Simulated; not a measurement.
Se4+, configuration [Ar] 3d10 4s1.5 4f0.5 (fractional occupations, a model configuration).

All-electron calculation, Dirac Kohn-Sham, PBEsol, spin-unpolarised, spherical densities, finite nucleus; open shells fill j = l - 1/2 first; Fermi nuclear charge, rms radius 4.14 fm. Program: a radial shooting solver on a logarithmic mesh with Libxc functionals.

Energy parts (eV):
part                       energy
total                  -65953.700
kinetic                 67532.172
electron-nucleus      -157640.039
Hartree                 26457.473
exchange-correlation    -2303.306

Orbitals (lengths in bohr, moments of r in powers of bohr):
1s1/2: occ. 2; eigenvalue (eV) -12548.60; <1/r> 34.54; <r^2> 0.002619; small-component weight 1.52e-02
2s1/2: occ. 2; eigenvalue (eV) -1661.635; <1/r> 7.681; <r^2> 0.04526; small-component weight 2.98e-03
2p1/2: occ. 2; eigenvalue (eV) -1496.989; <1/r> 7.649; <r^2> 0.03488; small-component weight 2.97e-03
2p3/2: occ. 4; eigenvalue (eV) -1455.258; <1/r> 7.412; <r^2> 0.03634; small-component weight 2.90e-03
3s1/2: occ. 2; eigenvalue (eV) -268.7557; <1/r> 2.501; <r^2> 0.3788; small-component weight 7.07e-04
3p1/2: occ. 2; eigenvalue (eV) -212.3897; <1/r> 2.382; <r^2> 0.3963; small-component weight 6.57e-04
3p3/2: occ. 4; eigenvalue (eV) -206.4933; <1/r> 2.326; <r^2> 0.4105; small-component weight 6.39e-04
3d3/2: occ. 4; eigenvalue (eV) -109.0789; <1/r> 2.057; <r^2> 0.4756; small-component weight 5.20e-04
3d5/2: occ. 6; eigenvalue (eV) -108.1698; <1/r> 2.042; <r^2> 0.4817; small-component weight 5.15e-04
4s1/2: occ. 1.5; eigenvalue (eV) -64.4333; <1/r> 0.8509; <r^2> 2.779; small-component weight 1.34e-04
4p1/2: occ. 0; eigenvalue (eV) -50.9741; <1/r> 0.7551; <r^2> 3.471; small-component weight 1.10e-04
4p3/2: occ. 0; eigenvalue (eV) -50.2613; <1/r> 0.7438; <r^2> 3.561; small-component weight 1.08e-04
4d3/2: occ. 0; eigenvalue (eV) -31.1218; <1/r> 0.5595; <r^2> 6.251; small-component weight 6.91e-05
4d5/2: occ. 0; eigenvalue (eV) -31.0401; <1/r> 0.5579; <r^2> 6.289; small-component weight 6.89e-05
4f5/2: occ. 0.5; eigenvalue (eV) -17.9040; <1/r> 0.3290; <r^2> 13.79; small-component weight 2.32e-05
4f7/2: occ. 0; eigenvalue (eV) -17.9030; <1/r> 0.3290; <r^2> 13.80; small-component weight 2.32e-05
5s1/2: occ. 0; eigenvalue (eV) -27.5951; <1/r> 0.4018; <r^2> 12.39; small-component weight 4.59e-05
5f5/2: occ. 0; eigenvalue (eV) -10.8248; <1/r> 0.2079; <r^2> 45.40; small-component weight 1.45e-05
5f7/2: occ. 0; eigenvalue (eV) -10.8241; <1/r> 0.2079; <r^2> 45.41; small-component weight 1.45e-05

The highest occupied level is 4f5/2 at -17.904 eV. The configuration is held as typed, so some empty levels lie below it. The electron density at the nucleus is 3.969e+04 e/bohr^3.

Cost: the run behind this took 0.11 s (wall time) on one thread (processor not recorded).
